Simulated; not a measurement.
Calculated with an electronic-structure code (gas phase, PBE0-D4/def2-TZVP geometries, no zero-point term in ΔE). CCSD(T)/CBS is the MP2 limit (def2-TZVPP, def2-QZVPP) plus CCSD(T) − MP2 in def2-TZVPP, frozen cores. This one scheme is used for every species. Functionals use def2-TZVPP. One conformer a species, not always the lowest.

`C#CC[SiH2]F` + `C=C[SiH2]O[SiH3]` → `C=C[SiH2]O[SiH2]F` + `C#CC[SiH3]`  (redistribution)

```tsv
level	ΔE (eV)
PBE-D4	-0.19
BLYP	-0.20
PBE0	-0.20
MP2/def2-TZVPP	-0.20
```

Question: What does CCSD(T)/CBS give? (Estimate.)

Answer: The calculation gave: -0.20 eV. The listed levels differ from it by 0.01, 0.00, 0.00, 0.00 eV.

Question: What do rigid-rotor, harmonic-oscillator terms from PBE0-D4/def2-TZVP frequencies (298.15 K, 1 bar) make of the CCSD(T)/CBS value? (Best estimate.)

Answer: the program gave: ΔZPE = 0.00 eV, ΔH = -0.19 eV, ΔS = 0 J/(mol·K), ΔG = -0.19 eV. Modes under 50 cm⁻¹ make the entropy rough.

Largest T1 diagnostic among the species: 0.012.

Leaving LDA and LC-ωPBE aside and taking each functional with its dispersion term where it has one, the values, not all of them listed here, spread over 0.01 eV, from PBE-QIDH to ωB97X-V.

CCSD(T)/CBS has its own doubt, a few kJ/mol and more with outer-core shells, so smaller differences from it don't rank the levels.

Wall-clock times of runs on species here (10 to 13 atoms): LC-wPBE/def2-TZVPP single point (4 runs), 2.1 to 3.5 s each on 2 to 4 threads, plus one NVIDIA H100 GPU for one of the runs; CCSD(T)/def2-QZVPP single point, 3.9 min on one NVIDIA H100 GPU, with 3 threads. The processor was AMD EPYC 9R14 (where recorded). Some hosts and some GPUs were shared with other jobs. The program was a development build.
